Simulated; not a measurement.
Values are calculated unless marked as measured or tabulated.
All-electron atom: V2+ in [Ar] 3d3 (the NIST ground configuration). Code: a radial shooting solver on a logarithmic mesh with Libxc functionals. Model: non-relativistic Kohn-Sham, LDA (Slater exchange, Perdew-Wang correlation), spin-polarised, spherical densities, point nucleus; open shells are filled with parallel spins first.

Local quantities along the radius. ELF = 1/(1 + alpha^2) is the electron localisation function; alpha = (tau - tau_W)/tau_unif compares the Pauli kinetic energy density with that of the uniform gas (summed over spins); s = |grad rho|/(2 (3 pi^2)^(1/3) rho^(4/3)) is the reduced gradient; r v_xc is r times the local exchange-correlation potential of spin up (hartree bohr); -r V(r) is the screened charge that the Kohn-Sham potential of spin up presents (atomic units).

| r (bohr) | ELF | alpha | s | r v_xc | -r V(r) |
|---|---|---|---|---|---|
| 0.002848 | 1.000 | 0.01409 | 0.3859 | -0.05447 | 22.78 |
| 0.003709 | 1.000 | 0.01486 | 0.3909 | -0.07001 | 22.71 |
| 0.004829 | 1.000 | 0.01593 | 0.3976 | -0.08962 | 22.62 |
| 0.006289 | 1.000 | 0.01743 | 0.4063 | -0.1141 | 22.51 |
| 0.008189 | 1.000 | 0.01962 | 0.4180 | -0.1444 | 22.36 |
| 0.01066 | 0.999 | 0.02289 | 0.4335 | -0.1811 | 22.17 |
| 0.01388 | 0.999 | 0.02801 | 0.4545 | -0.2246 | 21.92 |
| 0.01808 | 0.999 | 0.03644 | 0.4828 | -0.2745 | 21.60 |
| 0.02354 | 0.997 | 0.05136 | 0.5213 | -0.3293 | 21.19 |
| 0.03065 | 0.994 | 0.08017 | 0.5738 | -0.3857 | 20.68 |
| 0.0396 | 0.981 | 0.1391 | 0.6411 | -0.4370 | 20.08 |
| 0.05156 | 0.927 | 0.2815 | 0.7249 | -0.4805 | 19.33 |
| 0.06714 | 0.715 | 0.6310 | 0.7921 | -0.5105 | 18.43 |
| 0.08742 | 0.373 | 1.297 | 0.7378 | -0.5347 | 17.39 |
| 0.1138 | 0.275 | 1.625 | 0.4866 | -0.5800 | 16.19 |
| 0.1482 | 0.474 | 1.053 | 0.3027 | -0.6684 | 14.86 |
| 0.193 | 0.748 | 0.5806 | 0.3446 | -0.7743 | 13.40 |
| 0.2513 | 0.839 | 0.4387 | 0.5110 | -0.8441 | 11.87 |
| 0.3273 | 0.731 | 0.6073 | 0.7562 | -0.8391 | 10.34 |
| 0.4261 | 0.252 | 1.722 | 0.8808 | -0.7837 | 8.819 |
| 0.5549 | 0.183 | 2.116 | 0.3682 | -0.8129 | 7.360 |
| 0.7225 | 0.642 | 0.7467 | 0.2534 | -0.9550 | 5.989 |
| 0.9408 | 0.816 | 0.4754 | 0.4742 | -1.051 | 4.753 |
| 1.225 | 0.752 | 0.5749 | 0.7758 | -1.027 | 3.803 |
| 1.595 | 0.491 | 1.019 | 1.220 | -0.8997 | 3.185 |
| 2.077 | 0.172 | 2.191 | 1.922 | -0.7197 | 2.804 |
| 2.705 | 0.043 | 4.746 | 3.127 | -0.5310 | 2.550 |
| 3.522 | 0.008 | 11.27 | 5.875 | -0.3538 | 2.357 |
| 4.586 | 0.001 | 38.12 | 13.99 | -0.2002 | 2.200 |
| 5.971 | 0.000 | 222.8 | 44.29 | -0.08855 | 2.089 |

On this mesh the ELF has minima near r = 0.11, 0.49 bohr, which separate the shells, and maxima near 0.25 (0.84), 0.94 (0.82).

Run time: the run behind this needed 0.18 s (wall time) on one thread (processor not recorded).
